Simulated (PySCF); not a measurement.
Species: C4H7N3SSi.
SMILES with atom numbers: `[NH2:1][c:2]1[cH:3][cH:4][n:5][n:6][c:7]1[S:8][SiH3:9]`

NICS is the negative of the GIAO shielding at a point without a nucleus: at the ring centre (0) and 1 Å above and below it (1); zz is the component along the ring normal. Level: GIAO PBE0/pcSseg-1 (PySCF, non-relativistic, gas phase) on the GFN2-xTB geometry, one conformer.

Ring bond lengths (Å), with Mayer bond orders in brackets: C2–C3 1.388 (1.40), C3–C4 1.396 (1.34), C4–N5 1.313 (1.55), N5–N6 1.307 (1.32), N6–C7 1.319 (1.30), C7–C2 1.421 (1.11).

Q: What do the NICS probes read (ppm)?

A: 
| ring | type | NICS(0) | NICS(1), two faces | NICS(1)zz, two faces | rms pucker (Å) | centre to ring atoms, mean (Å) |
| --- | --- | --- | --- | --- | --- | --- |
| C2–C3–C4–N5–N6–C7 | 6-membered ring with 2 N; formal bonds all aromatic | -5.8 | -9.6 / -9.5 | -21.4 / -21.2 | 0.00 | 1.36 |

Q: What can be read from them?

A: 
- C2–C3–C4–N5–N6–C7: mean NICS(1)zz -21.3 ppm, shielded, aromatic by this magnetic criterion (flat ring, no four-coordinate atom).

Q: What does the geometric index give? Use HOMA with the parameters of Krygowski (1993).

A: 
- C2–C3–C4–N5–N6–C7: HOMA 0.94; the largest term is that of C7–C2, α(R − Ropt)² = 0.27. The geometric and the magnetic index point the same way.

Q: What is the mean of the two in-plane components of NICS at the first NICS(1) probe listed for ring C2–C3–C4–N5–N6–C7, 1 Å off the ring?

A: The isotropic value is a third of the trace: (3 × -9.6 − (-21.4))/2 = -3.7 ppm.

Time: 68 s wall; peak memory 0.93 GiB. Hardware: one thread of an Arm Neoverse N1, no GPU, shared host. This is the whole shielding run at PBE0/pcSseg-1, SCF included.

Conformer computed: `[NH2:1][c:2]1[cH:3][cH:4][n:5][n:6][c:7]1[S:8][SiH3:9]`: N6–C7–S8–Si9 0°, H–N1–C2–C3 173°, H–N1–C2–C3 10°.
